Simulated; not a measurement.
Cl IV, configuration [Ne] 3s2 3p2. Calculated with a radial shooting solver on a logarithmic mesh with Libxc functionals: scalar-relativistic Kohn-Sham, SCAN, spin-polarised, spherical densities, finite nucleus; open shells are filled with parallel spins first; meta-GGA in the generalised Kohn-Sham scheme; Fermi nuclear charge, rms radius 3.3654 fm.

Unscreened Slater integrals over Kohn-Sham orbitals (eV). They are taken over the spin-up orbitals.

\begin{tabular}{lr}
integral & value \\ \hline
F0(3p,3p) & 16.248 \\
F2(3p,3p) & 8.3524 \\
F0(3p,3s) & 16.846 \\
G1(3p,3s) & 11.346 \\
F0(3p,2p) & 21.877 \\
F2(3p,2p) & 4.0445 \\
G0(3p,2p) & 1.6452 \\
G2(3p,2p) & 1.6551 \\
F0(3p,2s) & 21.585 \\
G1(3p,2s) & 1.2636 \\
F0(3s,3s) & 17.525 \\
F0(3s,2p) & 23.117 \\
G1(3s,2p) & 1.8130 \\
F0(3s,2s) & 22.890 \\
G0(3s,2s) & 1.4536 \\
F0(2p,2p) & 61.642 \\
F2(2p,2p) & 28.636 \\
F0(2p,2s) & 58.148 \\
G1(2p,2s) & 34.347 \\
F0(2s,2s) & 55.846 \\
\end{tabular}

Derived for the open shells (J is the average intra-shell exchange parameter used in DFT+U). 3p: J = F2/5 = 1.670 eV; in LS coupling 1D lies 6 F2/25 = 2.005 eV above 3P.

The run behind this needed 0.46 s (wall time) on one thread (processor not recorded).
